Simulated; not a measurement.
Series Cu(acac)L: PBE0-D4/def2-SVP single points on relaxed structures, gas phase. Binding counts from free atoms in the multiplicity of their measured ground term, without zero-point energy. Names give formal oxidation states. The structures are stationary points that may keep the symmetry of their start.

Q: Estimate the order by HOMO (eV), lowest first.
A. Cu(acac)(C2Me2) (C9H13CuO2) (singlet)
B. Cu(acac)(CNMe) (C7H10CuNO2) (singlet)
C. Cu(acac)(SMe2) (C7H13CuO2S) (singlet)

A: A (-5.95), B (-5.65), C (-5.31).

In full:

```
                    species  atoms    state            geometry  HOMO (eV)  LUMO (eV)  gap (eV)  binding per atom (eV)  point group (within 0.1 Å)
Cu(acac)(CNMe) (C7H10CuNO2)     21  singlet  r2SCAN-D4/def2-SVP      -5.65      -0.31      5.34                   4.56                           –
Cu(acac)(SMe2) (C7H13CuO2S)     24  singlet     PBE-D4/def2-SVP      -5.31      -0.36      4.96                   4.27                           –
Cu(acac)(C2Me2) (C9H13CuO2)     25  singlet     PBE-D4/def2-SVP      -5.95      -0.51      5.44                   4.55                          C2
```

The gap (eV) runs from 4.96 (Cu(acac)(SMe2)) to 5.44 (Cu(acac)(C2Me2)).

Time and hardware: 12 of the runs behind this (inputs of 21 to 25 atoms) took 4.1 to 16 s of wall time each (median 12 s), on 2 to 4 threads of various AMD EPYC and Intel Xeon processors, plus one NVIDIA H100 GPU for 3 of the runs. The hosts and some GPUs were shared with other jobs. The program was a development build.
